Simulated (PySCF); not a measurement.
# [Tm(OCH3)2]+ at several levels of theory

Computed with PySCF 2.14.0 (density fitting, no spin-orbit coupling) at the geometry relaxed with PBE0:

```xyz
11
[Tm(OCH3)2]+ (singlet in the valence; each metal's 4f electrons, 12 of them, lie in its core potential, out of spins and levels)
Tm    0.0000    0.0000   -0.4190
O     1.6111    0.0075    0.6364
C     2.6111    0.0091    1.6222
H     3.5861   -0.2305    1.1704
H     2.6780    1.0002    2.0972
H     2.3883   -0.7379    2.3998
O    -1.6111   -0.0075    0.6364
C    -2.6111   -0.0091    1.6222
H    -3.5861    0.2305    1.1704
H    -2.6780   -1.0002    2.0972
H    -2.3883    0.7379    2.3998
```

```json
{"level": "PBE0", "basis": "Tm lcecp-1-SVP with ECP58, O def2-SVP, C def2-SVP, H def2-SVP", "state": "singlet", "HOMO (eV)": "-12.15", "gap (eV)": "5.15", "charge on Tm1 (e)": "1.40", "population of f-type functions on Tm1 (polarisation alone where 4f lies in the core)": "0.07", "dipole about the centre of mass (D)": "2.93", "largest force component (eV/Å)": "0.01"}
{"level": "B3LYP", "basis": "the same", "state": "singlet", "HOMO (eV)": "-11.91", "gap (eV)": "4.53", "charge on Tm1 (e)": "1.34", "population of f-type functions on Tm1 (polarisation alone where 4f lies in the core)": "0.06", "dipole about the centre of mass (D)": "2.85", "largest force component (eV/Å)": "0.41"}
{"level": "r2SCAN", "basis": "the same", "state": "singlet", "HOMO (eV)": "-10.96", "gap (eV)": "3.83", "charge on Tm1 (e)": "1.37", "population of f-type functions on Tm1 (polarisation alone where 4f lies in the core)": "0.06", "dipole about the centre of mass (D)": "2.80", "largest force component (eV/Å)": "0.35"}
```

In the lcecp rows the 4f levels are missing from HOMO and gap, and the state counts the valence alone.

Charges are Mulliken's, which hang on the basis. The relaxation used the grid (50, 194), these runs (75, 302) or, all-electron (x2c bases, spin-free X2C Hamiltonian), (99, 590).

Task: What does PBE0 with Tm lcecp-1-TZVP with ECP58, O def2-TZVP, C def2-TZVP, H def2-TZVP give here?

Result: state singlet, HOMO (eV) -12.15, gap (eV) 5.17, charge on Tm1 (e) 1.70, population of f-type functions on Tm1 (polarisation alone where 4f lies in the core) 0.07, dipole about the centre of mass (D) 3.12, largest force component (eV/Å) 0.34. Time: 22 s on 2 threads of Intel(R) Xeon(R) Platinum 8488C (Sapphire Rapids) (shared host), from free ions and atoms.

In the first row's basis the gap widens with exact exchange: 3.8 eV for r2SCAN (none); 4.5 to 5.2 eV for B3LYP, PBE0 (a fixed share).

A frequency check found unstable modes (2, the lowest at -39 cm⁻¹), so the relaxed geometry is a saddle point, or these are noise. An lcecp potential fixes the number of 4f electrons, so in runs with it no electron can move into or out of that shell.
